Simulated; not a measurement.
`C[CH2][GeH2][Cl]` + H₂S → `S[CH2][GeH2][Cl]` + CH₄ at 298.15 K and 1 bar (substitution at a C–C bond).

Isolated molecules relaxed with PBE0-D4/def2-TZVP; ΔE leaves out vibrations. CCSD(T)/CBS is the MP2 limit (def2-TZVPP, def2-QZVPP) plus CCSD(T) − MP2 in def2-TZVPP, frozen cores. This one scheme is used for every species. For Ge outer-core shells are correlated without core-valence functions, which leaves a few kJ/mol of doubt a bond. Scalar relativity is left out up to krypton. Each species was taken in one conformer, which may not be the lowest.

| species | CCSD(T)/CBS energy (Eh) | H − E (kJ/mol) | S (J/(mol·K)) |
| --- | --- | --- | --- |
| `C[CH2][GeH2][Cl]` | -2616.25437 | 236.8 | 344.1 |
| H₂S | -398.97279 | 49.9 | 205.7 |
| `S[CH2][GeH2][Cl]` | -2974.76393 | 162.1 | 349.7 |
| CH₄ | -40.46206 | 127.4 | 186.2 |

H − E and S are ideal-gas, rigid-rotor, harmonic terms from PBE0-D4/def2-TZVP, for one conformer and one mirror image of each species. 1 Eh = 2625.50 kJ/mol, R = 8.31446 J/(mol·K).

Question: By hand: ΔE, ΔH, ΔS and ΔG.

Answer: ΔE = (-2974.76393) + (-40.46206) − (-2616.25437) − (-398.97279) = 0.00117 Eh = 3.1 kJ/mol. Δ(H − E) = 162.1 + 127.4 − 236.8 − 49.9 = 2.8, so ΔH = 5.9 kJ/mol. ΔS = 349.7 + 186.2 − 344.1 − 205.7 = -13.9 J/(mol·K). ΔG = 5.9 − 298.15 × (-13.9)/1000 = 10.0 kJ/mol.

Question: By hand: the equilibrium constant, and the temperature at which ΔG would vanish if ΔH and ΔS stayed fixed.

Answer: log₁₀ K = −ΔG/(RT ln 10) = -1.8. ΔH and −TΔS have one sign here, so there is no such temperature.

TΔS isn't small against ΔH here. A doubt of 5 kJ/mol in ΔE shifts log₁₀ K by 0.9 here. Other conformers and mirror images would add mixing entropy, several J/(mol·K) or more a flexible species. These are equilibria of isolated gas molecules and say nothing of rates. Largest T1 diagnostic: 0.010 (customary marks: 0.02 for closed shells, 0.045 for open ones).

Wall-clock times of runs on species here (3 to 11 atoms): PBE0-D4/def2-TZVPP single point (4 runs), 0.25 to 3.2 s each on 2 to 4 threads; PBE0-D4/def2-TZVP relaxation (4 runs), 0.6 to 21 s each on 2 to 4 threads; MP2/def2-QZVPP single point (2 runs), 19 to 21 s each on 4 threads; PBE0-D4/def2-TZVP vibrational analysis (4 runs), 1.7 s to 2.3 min each on 2 to 4 threads. The processor was Intel Xeon Platinum 8259CL (where recorded). Some hosts were shared, so the times are rough. The program was a development build.
